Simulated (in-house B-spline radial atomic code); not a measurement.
Spin-orbit splittings of orbital energies (j = l + 1/2 less j = l - 1/2) and ratios of mean radii (lower j over upper j) along the 21-electron series, configuration [Ar] 3d3. Computed with a radial B-spline atomic code at the basis-set limit: Dirac-Hartree-Fock, average of the configuration, finite nuclei.

For ions that NIST doesn't list, the configuration is carried over from the isoelectronic series.

```csv
ion,Z,splitting of 2p (eV),radius ratio of 2p,splitting of 3p (eV),radius ratio of 3p,splitting of 3d (eV),radius ratio of 3d
Bk76+,97,5065.68,0.79574,1321.8,0.87916,269.63,0.96017
Cf77+,98,?,?,?,?,?,?
Es78+,99,5625.2,0.78514,1472.33,0.8726,296.12,0.95836
Fm79+,100,5925.92,0.77966,1553.33,0.8692,310.09,0.95743
Md80+,101,6241.68,0.77407,1638.44,0.86572,324.57,0.9565
No81+,102,6573.23,0.76835,1727.86,0.86215,339.56,0.95556
Lr82+,103,6921.26,0.76251,1821.78,0.8585,355.09,0.9546
Rf83+,104,7286.96,0.75654,1920.53,0.85475,371.15,0.95363
Db84+,105,7671.18,0.75044,2024.33,0.85091,387.76,0.95266
Sg85+,106,?,?,?,?,?,?
Bh86+,107,8499.41,0.73781,2248.21,0.84293,422.71,0.95066
Hs87+,108,8945.83,0.73127,2368.94,0.83878,441.07,0.94965
Mt88+,109,9414.94,0.72459,2495.8,0.83453,460.05,0.94862
Ds89+,110,9908.68,0.71776,2629.35,0.83016,479.64,0.94759
Rg90+,111,10428.7,0.71075,2770.02,0.82567,499.88,0.94654
Cn91+,112,?,?,?,?,?,?
Fl93+,114,12161.2,0.68872,3238.46,0.81145,564.56,0.94332
Mc94+,115,12803,0.68101,3411.86,0.80644,587.49,0.94223
Lv95+,116,13479.8,0.67311,3594.63,0.80129,611.14,0.94112
Ts96+,117,14194.9,0.66501,3787.59,0.79598,635.52,0.94
Og97+,118,14950.6,0.6567,3991.33,0.79052,660.64,0.93886
```

Question: Fill in the row of Cf77+.

Answer: splitting of 2p (eV): 5338.66; radius ratio of 2p: 0.7905; splitting of 3p (eV): 1395.21; radius ratio of 3p: 0.87592; splitting of 3d (eV): 282.63; radius ratio of 3d: 0.95927.

Question: Fill in the row of Sg85+.

Answer: splitting of 2p (eV): 8074.96; radius ratio of 2p: 0.74419; splitting of 3p (eV): 2133.46; radius ratio of 3p: 0.84697; splitting of 3d (eV): 404.95; radius ratio of 3d: 0.95167.

Question: Fill in the row of Cn91+.

Answer: splitting of 2p (eV): 10976.2; radius ratio of 2p: 0.70359; splitting of 3p (eV): 2918.09; radius ratio of 3p: 0.82106; splitting of 3d (eV): 520.76; radius ratio of 3d: 0.94548.

Question: With what power of Z does the column «splitting of 3d (eV)» change over this range?

Answer: A fit of the logarithm of its size against log Z from Z = 97 to 118 has slope 4.57. An unscreened hydrogenic electron would give 4 at low Z; screening makes the apparent power larger near the neutral end, and relativity raises it again at high Z.

Time and hardware: 21 timed runs behind this took 0.32 to 0.89 s of wall time each (median 0.52 s), on one thread (processor not recorded).
